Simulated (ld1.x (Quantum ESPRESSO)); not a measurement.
## Transferability test, ultrasoft potential for Sb

antimony (Sb), ultrasoft, made with ld1.x (Quantum ESPRESSO) 7.5 (PBE, scalar-relativistic). Core [Kr], reference 4d10 5s2 5p3. Waves: 5s (bound): rcut 1.35, rcutus 1.75 bohr; 5s channel at -0.15 Ry: rcut 1.35, rcutus 1.75 bohr; 5p (bound): rcut 2.35, rcutus 2.60 bohr; 5p channel at 1 Ry: rcut 2.35, rcutus 2.60 bohr; 4d (bound): rcut 1.75, rcutus 1.85 bohr; 4d channel at -0.85 Ry: rcut 1.75, rcutus 1.85 bohr. Local part: all-electron potential smoothed inside 2.55 bohr (lloc = -2). Core correction: none. Augmentation charge: PSQ, inside the norm-conserving radii.

Energies are relative to the spin-unpolarised reference configuration 4d10 5s2 5p3; without spin polarisation the order of configurations can differ from experiment. Not all tests gave a result: test run stopped at test 5 of 7 (negative rho), 1 before it not solved. Left out of the table: 4d10 5s1 5p4 (solver errors, printed error -1871 eV).

| valence configuration | charge | ΔE all-electron (eV) | error AE − PS (meV) |
| --- | --- | --- | --- |
| 4d10 5s2 5p2 | +1 | 8.317 | -2.8 |
| 4d10 5s2 5p1 | +2 | 24.285 | -11 |
| 4d10 5s2 5p0 | +3 | 48.698 | -25 |

Time and hardware: the run behind this took 1.9 s on one thread (processor not recorded).
